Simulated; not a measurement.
All-electron atom: U4+ in [Hg] 5f2 6p5 6f1 (not the ground configuration).

All-electron calculation, scalar-relativistic Kohn-Sham, exchange-only B88, spin-polarised, spherical densities, point nucleus; open shells are filled with parallel spins first (spin-orbit coupling, left out, can overturn this in heavy ions). Program: a radial shooting solver on a logarithmic mesh with Libxc functionals.

Energy parts (eV):
| part | energy |
|---|---|
| total | -761139.81 |
| kinetic | 896604.34 |
| electron-nucleus | -1924289.61 |
| Hartree | 279244.39 |
| exchange | -12698.93 |

Orbitals (lengths in bohr, moments of r in powers of bohr; r(90%) holds 90 % of the orbital's charge):
orbital  occ.  eigenvalue (eV)  r(90%)
1s up       1        -116164.9  0.0253
1s down     1        -116164.9  0.0253
2s up       1        -21755.85  0.0895
2s down     1        -21755.83  0.0895
2p up       3        -18069.07  0.0874
2p down     3        -18069.03  0.0874
3s up       1        -5525.910   0.217
3s down     1        -5525.664   0.217
3p up       3        -4503.118   0.228
3p down     3        -4502.860   0.228
3d up       5        -3619.034   0.214
3d down     5        -3618.829   0.214
4s up       1        -1440.810   0.458
4s down     1        -1440.616   0.458
4p up       3        -1106.891   0.498
4p down     3        -1106.717   0.498
4d up       5        -771.9231   0.529
4d down     5        -771.7333   0.529
4f up       7        -416.8964   0.550
4f down     7        -416.6238   0.549
5s up       1        -354.4759   0.940
5s down     1        -353.5650   0.939
5p up       3        -251.2988    1.07
5p down     3        -250.1135    1.07
5d up       5        -142.8750    1.28
5d down     5        -141.3241    1.27
6s up       1         -89.6353    2.01
6s down     1         -87.2920    2.02
6p up       3         -62.9155    2.41
6p down     2         -60.6682    2.42
5f up       2         -45.1673    2.02
5f down     0         -43.0663    2.02
6f up       1         -17.7543    5.59

The highest occupied level is 6f up at -17.754 eV. The configuration is held as typed, so some empty levels lie below it. The density falls to 0.001 e/bohr^3 at r = 4.54 bohr. Spin moment in Bohr magnetons: 4. Summed over all electrons, <r^2> = 60.28 bohr^2, which gives a Langevin (diamagnetic) susceptibility term of -47.7 x 10^-6 cm^3/mol.

Timing: the calculation behind this took 0.35 s of wall time on one thread (processor not recorded).
